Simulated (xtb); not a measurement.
Someone meant to run a GFN2-xTB geometry optimisation with xtb on ClO, doublet, starting from a GFN2-xTB geometry with the atoms displaced at random by about 0.06 Å a coordinate.

Here is a job for xtb.
```
$ xtb mol.xyz --gfn 2 --chrg 0 --uhf 1 --opt --cycles 2 --json

# file mol.xyz
2

Cl    -0.05069883     0.08791585    -0.42189054
O      0.01909514     0.08927351     1.00435399
```

Output, abridged:

```
        11                         -0.0231121              -0.6289
        12                         -0.0231121              -0.6289
        13                          0.2794123               7.6032
      -------------------------------------------------------------
                  HL-Gap            0.2090741 Eh            5.6892 eV
             Fermi-level           -0.3854073 Eh          -10.4875 eV

     #   Z          covCN         q      C6AA      α(0)
     1  17 Cl       0.939     0.299    90.667    14.567
     2   8 O        0.939    -0.299    19.733     5.958

 Mol. C6AA /au·bohr⁶  :        193.950504
 Mol. C8AA /au·bohr⁸  :       6605.586560
 Mol. α(0) /au        :         20.525016

Wiberg/Mayer (AO) data.
largest (>0.10) Wiberg bond orders for each atom

 ---------------------------------------------------------------------------
     #   Z sym  total        # sym  WBO       # sym  WBO       # sym  WBO
 ---------------------------------------------------------------------------
     1  17 Cl   1.389 --     2 O    1.389
     2   8 O    1.389 --     1 Cl   1.389
 ---------------------------------------------------------------------------

Topologies differ in total number of bonds
Writing topology from bond orders to xtbtopo.mol

molecular dipole:
                 x           y           z       tot (Debye)
 q only:       -0.042      -0.001      -0.860
   full:       -0.039      -0.001      -0.804       2.047
molecular quadrupole (traceless):
                xx          xy          yy          xz          yz          zz
 q only:        0.476      -0.011       0.472       0.004      -0.217      -0.947
  q+dip:        1.253      -0.010       1.255      -0.116      -0.205      -2.507
   full:        0.939      -0.010       0.938      -0.069      -0.204      -1.877

optimized geometry written to: xtbopt.xyz

           -------------------------------------------------
          | TOTAL ENERGY               -8.474242070428 Eh   |
          | GRADIENT NORM               0.016201968167 Eh/α |
          | HOMO-LUMO GAP               5.689196728034 eV   |
           -------------------------------------------------
```

Question: Why isn't this the intended calculation, and what should change?

Answer: --cycles 2 stops the optimiser early. The run doesn't converge: `*** FAILED TO CONVERGE GEOMETRY OPTIMIZATION IN 2 ITERATIONS ***`. Mend: leave the default.
```diff
-$ xtb mol.xyz --gfn 2 --chrg 0 --uhf 1 --opt --cycles 2 --json
+$ xtb mol.xyz --gfn 2 --chrg 0 --uhf 1 --opt --json
```
The mended run converges to -8.47443 Eh.
